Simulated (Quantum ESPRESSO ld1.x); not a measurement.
Results of a calculation; reference values are marked as such.
The mean radii <r> (bohr) of the occupied orbitals of an atom or ion are listed with their occupations. Code: ld1.x of Quantum ESPRESSO 7.5. Model: Dirac Kohn-Sham, relativistic LDA (MacDonald-Vosko exchange, VWN5 correlation), spin-unpolarised, spherical densities, point nucleus.

orbital  occ.      <r>
1s1/2       2  0.01184
2s1/2       2  0.04878
2p1/2       2  0.03898
2p3/2       4  0.05045
3s1/2       2   0.1272
3p1/2       2   0.1189
3p3/2       4   0.1390
3d3/2       4   0.1191
3d5/2       6   0.1248
4s1/2       2   0.2668
4p1/2       2   0.2628
4p3/2       4   0.2967
4d3/2       4   0.2860
4d5/2       6   0.2951
4f5/2       6   0.2696
4f7/2       2   0.2737

Name the element and its charge. Open shells, if any, fill j = l - 1/2 first.

Answer. Z = 101, mendelevium, charge +47: Md47+ in [Kr] 4d10 4f8. The 1s radius gives Z: for a bare nucleus <r> = (2 gamma + 1)/(2Z) with gamma = sqrt(1 - (Z/c)^2), 0.01164 bohr for Z = 101, and screening makes it slightly larger (0.01184 here). The occupations add up to 54, and the charge is Z minus that.

The calculation behind this took 0.79 s on one thread of Intel Xeon at 2.6 GHz. The host was shared, so the time is rough.
